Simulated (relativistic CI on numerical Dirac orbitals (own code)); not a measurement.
## Level scheme of Np XLVII

These numbers are calculated, not measured: Dirac-Coulomb-Breit CI, KLI orbitals optimised for each configuration, model QED, unscaled Slater integrals (own radial code, finite nucleus).

Configuration list (outside the closed core [Ar] 3d10): 4s2 4p6 4d10 4f, 4s2 4p6 4d9 4f2, 4s2 4p5 4d10 4f2, 4s2 4p6 4d10 5s, 4s2 4p6 4d10 5p, 4s 4p6 4d10 4f2, 4s2 4p4 4d10 4f3, 4s2 4p6 4d10 5d, 4s2 4p6 4d9 4f 5s, 4s2 4p6 4d8 4f2 5s, 4s2 4p6 4d9 5s2, 4s2 4p6 4d10 5f, 4s2 4p6 4d9 4f 5p, 4p6 4d10 4f3, 4s2 4p6 4d9 5s 5p, 4s2 4p6 4d10 5g. Levels of other configurations are missing.

The lowest level is 4s2 4p6 4d10 4f 2F°_5/2, with 100 % of that term; Hund's rules for 4s2 4p6 4d10 4f give 2F° with J = 5/2, in agreement.

```csv
No.,Configuration,Term,J,E (cm⁻¹),%,jj configuration (%)
1,4s2 4p6 4d10 4f,2F°,5/2,0,100,4f5/2 (100)
2,4s2 4p6 4d10 4f,2F°,7/2,131350,100,4f7/2 (100)
3,4d9 4f2(3H),4F,3/2,2327402,88,4d5/2^5 4f5/2^2 (91)
4,4d9 4f2(3H),4F,5/2,2329410,41,4d5/2^5 4f5/2^2 (96)
5,4d9 4f2(3H),4G,7/2,2356892,37,4d5/2^5 4f5/2^2 (93)
6,4d9 4f2(3H),2K,13/2,2376402,45,4d5/2^5 4f5/2^2 (99)
7,4d9 4f2(3H),4H,9/2,2390759,33,4d5/2^5 4f5/2^2 (97)
8,4d9 4f2(3F),4F,5/2,2397943,24,4d5/2^5 4f5/2^2 (93)
9,4d9 4f2(3H),4I,11/2,2406539,32,4d5/2^5 4f5/2^2 (98)
10,4d9 4f2(3F),4D,3/2,2425511,40,4d5/2^5 4f5/2^2 (89)
11,4d9 4f2(3H),4G,7/2,2431602,36,4d5/2^5 4f5/2^2 (92)
12,4d9 4f2(3F),4P,1/2,2445981,57,4d5/2^5 4f5/2^2 (87)
13,4d9 4f2(3H),4F,7/2,2451693,40,4d5/2^5 4f5/2 4f7/2 (97)
14,4d9 4f2(3F),2H,9/2,2458668,28,4d5/2^5 4f5/2^2 (91)
15,4d9 4f2(3F),4F,9/2,2476074,46,4d5/2^5 4f5/2 4f7/2 (87)
16,4d9 4f2(3H),4K,15/2,2481631,71,4d5/2^5 4f5/2 4f7/2 (100)
17,4d9 4f2(3H),4F,5/2,2482348,43,4d5/2^5 4f5/2 4f7/2 (91)
18,4d9 4f2(3F),4H,11/2,2498498,49,4d5/2^5 4f5/2 4f7/2 (97)
19,4d9 4f2(1I),2G,7/2,2499980,36,4d5/2^5 4f5/2 4f7/2 (96)
20,4d9 4f2(3F),4H,13/2,2509906,42,4d5/2^5 4f5/2 4f7/2 (97)
21,4d9 4f2(3F),4D,5/2,2520341,30,4d5/2^5 4f5/2 4f7/2 (81)
22,4d9 4f2(3H),2H,9/2,2523959,45,4d5/2^5 4f5/2 4f7/2 (97)
23,4d9 4f2(1I),2L,17/2,2524482,56,4d5/2^5 4f5/2 4f7/2 (89)
24,4d9 4f2(3H),4I,13/2,2533762,42,4d5/2^5 4f5/2 4f7/2 (99)
25,4d9 4f2(3H),4G,9/2,2536799,49,4d5/2^5 4f5/2 4f7/2 (95)
26,4d9 4f2(1G),2H,11/2,2537152,33,4d5/2^5 4f5/2 4f7/2 (98)
27,4d9 4f2(1G),2D,3/2,2537621,62,4d5/2^5 4f5/2 4f7/2 (93)
28,4d9 4f2(3F),4D,5/2,2540480,34,4d5/2^5 4f5/2^2 (64)
29,4d9 4f2(3F),2G,7/2,2541297,31,4d5/2^5 4f5/2 4f7/2 (90)
30,4d9 4f2(3F),4D,1/2,2546337,44,4d5/2^5 4f5/2 4f7/2 (96)
```

Energies count from the lowest computed level; ° marks odd parity. Percentages are summed over parent terms; the parents shown are those of the largest component, closed shells are left out there. Filled j subshells are mostly left out of the jj labels.

The mean weight of the leading LS term, summed over parents, in these 30 levels is 47 %, and that of the leading jj configuration (from the same eigenvectors) 93 %, so the LS labels are nominal.

At this charge energies of transitions that change n are usually good to better than 1 %, and those within a shell (Δn = 0) to a few per cent.

LS names give the leading component of a level, which can be under half, so a name can repeat, a term be missing and a line seem to break the LS rules.

Timing: the run behind this took 3.5 s (wall time) on one thread (processor not recorded).
